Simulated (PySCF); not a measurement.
C₃H₇NOSi. Atoms are numbered in the order given.

```xyz
13

C      1.3129    -0.9635    -0.3056
C      1.5556     0.2443     0.2210
O      0.6242     1.1599     0.6056
Si    -0.9678     0.9481     0.0889
N     -1.1336    -0.7545    -0.0695
C     -0.0388    -1.5955    -0.5359
H      2.1836    -1.5666    -0.5787
H      2.5802     0.5974     0.3814
H     -1.1092     1.7389    -1.1692
H     -1.9131     1.4758     1.1063
H     -2.0324    -1.2167    -0.0143
H     -0.1360    -1.8519    -1.6117
H     -0.0605    -2.5592     0.0065
```
Charge 0, spin multiplicity 1.

Geometry optimised at ωB97X-D3(BJ)/def2-SVP. This is a generated structure with no PubChem entry under its InChIKey; it may be hypothetical. The values are those of a single conformer.

Computed with PBE/def2-TZVP in PySCF.

ESP charges are fitted to the potential on shells at 1.4 to 2.0 van der Waals radii. Atomic charges (e):

```csv
atom,meta-Löwdin,ESP fit
C1,-0.22,-0.26
C2,0.06,-0.06
O3,-0.54,-0.25
Si4,0.91,0.47
N5,-0.58,-0.55
C6,-0.11,0.20
H7,0.13,0.11
H8,0.12,0.14
H9,-0.14,-0.09
H10,-0.10,-0.07
H11,0.24,0.29
H12,0.10,0.02
H13,0.12,0.03
```

Computed Mayer and Wiberg (Löwdin basis) orders of the bonds:
```tsv
bond	Mayer	Wiberg
C1–C2	1.85	2.03
C2–O3	1.12	1.64
O3–Si4	1.08	1.41
Si4–N5	1.20	1.45
C1–C6	1.03	1.24
N5–C6	1.01	1.35
C1–H7	0.93	0.82
C2–H8	0.97	0.85
Si4–H9	0.90	0.93
Si4–H10	0.93	0.94
N5–H11	0.91	0.90
C6–H12	0.94	0.85
C6–H13	0.94	0.85
```
